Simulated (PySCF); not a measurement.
Species: C4H9NSi.
Geometry (PBE0-D3(BJ)/def2-SVP, Å), atoms numbered from 1 in this order:
```
atom  x, y, z in Å
C1     2.8435   -0.2944    0.0511
N2     1.9160   -0.2317   -0.8006
Si3    0.5705    0.8990   -0.7637
C4    -1.0242   -0.0480   -0.6567
C5    -1.5443   -0.4968    0.6875
C6    -2.2388    0.6056   -0.0384
H7     3.6441   -1.0536   -0.0403
H8     2.9374    0.3783    0.9330
H9     0.6408    1.8225    0.4248
H10    0.6490    1.7002   -2.0210
H11   -1.2248   -0.7273   -1.4927
H12   -2.0325   -1.4737    0.7399
H13   -0.9659   -0.2429    1.5819
H14   -3.2110    0.3977   -0.4931
H15   -2.1423    1.6234    0.3533
```

Level of theory: core-valence-separated Tamm–Dancoff BHandHLYP/aug-pcX-1 (pcseg-1 on H, def2-SVPD on Si) in PySCF, non-relativistic, gas phase, PBE0-D3(BJ)/def2-SVP geometry. Absolute energies from this functional tend to lie a few eV below measured edges; no shift was applied.

The lowest roots of each edge with f over 0.003 (five at most, numbered afresh; weaker and dark ones are left out), with transition dipoles (au) in the frame of the coordinates:

```
root  edge  E (eV)       f       μx       μy       μz
   1     C  282.65  0.0698  -0.0544  -0.0642   0.0547
   2     C  285.60  0.0132   0.0004  -0.0222  -0.0374
   3     C  285.66  0.0089  -0.0196  -0.0297  -0.0026
   4     C  285.85  0.0092  -0.0227   0.0203  -0.0194
   5     C  285.87  0.0066  -0.0043  -0.0269   0.0144
   6     N  395.46  0.0563  -0.0413  -0.0487   0.0416
   7     N  400.28  0.0105   0.0227  -0.0234   0.0003
   8     N  400.88  0.0092  -0.0044   0.0271   0.0132
   9     N  401.61  0.0032  -0.0029   0.0077   0.0162
```

Task: Molecules are fixed in this frame and the field points along (1, 0, −1)/√2. What effective strengths 3 f cos²θ do the roots have (θ between field and μ)?

Result: root 1 (C1): 0.124, root 2 (C4): 0.015, root 3 (C4): 0.003, root 4 (C5/C6): 0.000, root 5 (C5/C6): 0.004, root 6 (N2): 0.100, root 7 (N2): 0.007, root 8 (N2): 0.005, root 9 (N2): 0.005. Root 1 is the strongest. Averaged over all orientations cos²θ is 1/3, which gives f back.

One conformer stands for the species.

The PySCF run behind this (15 atoms in its input) took 48 s on one thread (processor not recorded).
